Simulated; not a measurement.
Values are calculated unless marked as measured or tabulated.
Species: Pd III. Configuration: [Kr] 4d8.

Code: a radial shooting solver on a logarithmic mesh with Libxc functionals. Model: Dirac Kohn-Sham, exchange-only B88, spin-unpolarised, spherical densities, finite nucleus; open shells fill j = l - 1/2 first; Fermi nuclear charge, rms radius 4.5318 fm.

Energy parts (eV):
total: -137256.559
kinetic: 143423.328
electron-nucleus: -331723.041
Hartree: 54899.936
exchange: -3856.783

Orbitals (lengths in bohr, moments of r in powers of bohr; <r^-3> diverges for s and p1/2; r(90%) holds 90 % of the orbital's charge):
| orbital | occ. | eigenvalue (eV) | r(90%) | <r^-3> | <r> | small-component weight |
|---|---|---|---|---|---|---|
| 1s1/2 | 2 | -24179.96 | 0.0571 | - | 0.03185 | 2.83e-02 |
| 2s1/2 | 2 | -3550.201 | 0.214 | - | 0.1380 | 5.91e-03 |
| 2p1/2 | 2 | -3295.195 | 0.192 | - | 0.1171 | 5.92e-03 |
| 2p3/2 | 4 | -3135.709 | 0.198 | 3253 | 0.1221 | 5.69e-03 |
| 3s1/2 | 2 | -659.6342 | 0.559 | - | 0.3792 | 1.65e-03 |
| 3p1/2 | 2 | -558.9762 | 0.560 | - | 0.3713 | 1.59e-03 |
| 3p3/2 | 4 | -531.1816 | 0.576 | 576.1 | 0.3821 | 1.53e-03 |
| 3d3/2 | 4 | -352.8285 | 0.564 | 87.76 | 0.3556 | 1.42e-03 |
| 3d5/2 | 6 | -347.2854 | 0.569 | 82.83 | 0.3591 | 1.40e-03 |
| 4s1/2 | 2 | -109.1470 | 1.37 | - | 0.9421 | 4.12e-04 |
| 4p1/2 | 2 | -77.9049 | 1.50 | - | 1.013 | 3.57e-04 |
| 4p3/2 | 4 | -73.3751 | 1.54 | 93.85 | 1.043 | 3.40e-04 |
| 4d3/2 | 4 | -26.4546 | 2.17 | 8.542 | 1.372 | 2.05e-04 |
| 4d5/2 | 4 | -25.9306 | 2.20 | 7.967 | 1.389 | 2.00e-04 |
| 5s1/2 | 0 | -19.5492 | 3.82 | - | 2.621 | 5.95e-05 |
| 5p1/2 | 0 | -13.7839 | 4.62 | - | 3.146 | 4.14e-05 |
| 5p3/2 | 0 | -13.3862 | 4.74 | 8.297 | 3.230 | 3.96e-05 |

The highest occupied level is 4d5/2 at -25.931 eV. The density falls to 0.001 e/bohr^3 at r = 3.39 bohr. Summed over all electrons, <r^2> = 30.67 bohr^2, which gives a Langevin (diamagnetic) susceptibility term of -24.3 x 10^-6 cm^3/mol.

Time and hardware: the calculation behind this took 0.2 s on one thread (processor not recorded).
